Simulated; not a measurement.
Input (CAM-B3LYP/def2-TZVPD):

Input:
```yaml
crystal:
  periodic: [false, false, false]
  atoms:
    - {symbol: Li, position_ang: [-1.09905452, -0.98031635, -0.42148302]}
    - {symbol: O, position_ang: [0.35055651, 0.32100927, 0.03179574]}
    - {symbol: H, position_ang: [0.49271153, 0.37287484, 1.01008312]}
basis:
  gaussian:
    orbitals: def2-TZVPD
hamiltonian:
  xc: {name: CAM-B3LYP}
magnetization: {spin_polarized: true, initial_magnetization: 2}
output: {forces: true}
```

Output:

```
WARN dft: RAYON_NUM_THREADS=1 ignored (pool sized by the plan → 1); use --threads N
Functional definition: CAM-B3LYP
integrals: 0.01 GiB planned
400 factors; their error is unknown
integrals: 0.04 GiB planned
189 factors; integrals over basis functions are off by at most 3.5e-5 eV
mean field: 0.17 GiB planned
mean field evaluation 1: about -2263.4476 eV, gradient 1.8e1 eV
mean field evaluation 2: about -2263.4533 eV, gradient 2.0e1 eV
mean field evaluation 4: about -2264.6910 eV, gradient 2.8e-1 eV
mean field evaluation 8: about -2264.6988 eV, gradient 3.3e-2 eV
mean field evaluation 16: about -2264.6988 eV, gradient 3.7e-5 eV
mean field -2264.69880924 eV, -83.2261461715 hartree, gradient 1.9e-5 eV, S^2 2.002627; 1 other end points of the search recorded, 0 dependent functions left out
the calculation of the forces begins
reference -2264.69890340 eV, -83.2261496321 hartree; 7, 5 occupied and 59, 61 virtual orbitals, 400 factors
Total energy: -2264.69890340 eV, -83.2261496321 hartree
Atom 0 at    -1.099055    -0.980316    -0.421483 Å, force     0.019267     0.016365     0.017509 eV/Å
Atom 1 at     0.350557     0.321009     0.031796 Å, force     0.020011     0.007465     0.135696 eV/Å
Atom 2 at     0.492712     0.372875     1.010083 Å, force    -0.039279    -0.023830    -0.153204 eV/Å
Dipole moment:     0.377802     0.334119     0.180221 e Å
```
